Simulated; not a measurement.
Results of a calculation; reference values are marked as such.
Question: All-electron atom: Fm25+ in [Xe] 4f14 5d7. Code: a radial shooting solver on a logarithmic mesh with Libxc functionals. Model: scalar-relativistic Kohn-Sham, PBE, spin-polarised, spherical densities, finite nucleus; open shells are filled with parallel spins first (spin-orbit coupling, left out, can overturn this in heavy ions); Fermi nuclear charge, rms radius 5.89 fm (estimated from 0.836 A^(1/3) + 0.57 fm). Some entries of the table are withheld. Estimate them.

orbital  occ.  eigenvalue (hartree)  <1/r> (bohr^-1)  r(max) (bohr)
1s up       1             -5262.699            143.7       0.006920
1s down     1             -5262.698            143.7       0.006920
2s up       1             -1036.141            33.95        0.04225
2s down     1             -1036.105            33.95        0.04225
2p up       3             -837.6178            26.91        0.03708
2p down     3             -837.5854            26.91        0.03708
3s up       1             -285.8742            12.41         0.1203
3s down     1             -285.8579            12.41         0.1203
3p up       3             -231.7744            10.46         0.1253
3p down     3             -231.7567            10.46         0.1253
3d up       5             -190.7606            9.599         0.1028
3d down     5             -190.7323            9.598         0.1029
4s up       1             -93.02884            5.457         0.2664
4s down     1             -92.99577            5.456         0.2665
4p up       3             -75.33184            4.690         0.2887
4p down     3             -75.30184            4.690         0.2887
4d up       5             -59.65752            4.238         0.2907
4d down     5             -59.62164            4.238         0.2908
4f up       7             -43.89076            3.909         0.2478
4f down     7             -43.85341            3.911         0.2478
5s up       1             -38.04475            2.608         0.5354
5s down     1             -37.89716            2.615         0.5346
5p up       3             -31.99220            2.270            (1)
5p down     3             -31.82312            2.274            (2)
5d up       5             -26.11175            2.013         0.6439
5d down     2             -25.93817            2.013         0.6432
6s up       0             -20.28158            1.453         0.9751
6s down     0             -20.18241            1.447         0.9771
6p up       0             -17.76633            1.296          1.080
6p down     0             -17.68460            1.292          1.082

Answer: 
(1) 5p up r(max) (bohr): 0.5930
(2) 5p down r(max) (bohr): 0.5922

Cost: the run behind this took 0.27 s on one thread (processor not recorded).
